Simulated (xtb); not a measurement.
Someone meant to run GFN2-xTB with ALPB(water) (xtb) on F2Sb (SMILES [F][Sb+][F]), charge +1, singlet, geometry from GFN2-xTB.

xtb was given this input:
```
$ xtb mol.xyz --gfn 2 --chrg 1 --uhf 0 --alpb water --json

# file mol.xyz
4

Sb    0.30909700    0.14576016    0.11713826
Sb    0.30909700    0.14576016    0.11713826
F    -1.01713081    0.56899201   -1.18080934
F    -0.73441883   -1.39496627    0.51702590
```

It wrote (shortened):

```
   ID    Z sym.   atoms
    1   51 Sb     1, 2
    2    9 F      3, 4

           -------------------------------------------------
          |                Calculation Setup                |
           -------------------------------------------------

########################################################################
[ERROR] Program stopped due to fatal error
-3- Some atoms in the start geometry are *very* close
-2- XTB REFUSES TO CONTINUE WITH THIS CALCULATION!
-1- Found *very* short distance of  0.000E+00 for Sb1-Sb2
########################################################################
```

### Question
Why isn't this the intended calculation, and what should change?

### Answer
The line of atom 1 was pasted twice. The program stops before any SCF cycle: `-1- Found *very* short distance of  0.000E+00 for Sb1-Sb2`. Mend: delete the second copy.
```diff
 # file mol.xyz
-4
+3
-Sb    0.30909700    0.14576016    0.11713826
```
The mended run converges to -11.31565 Eh.
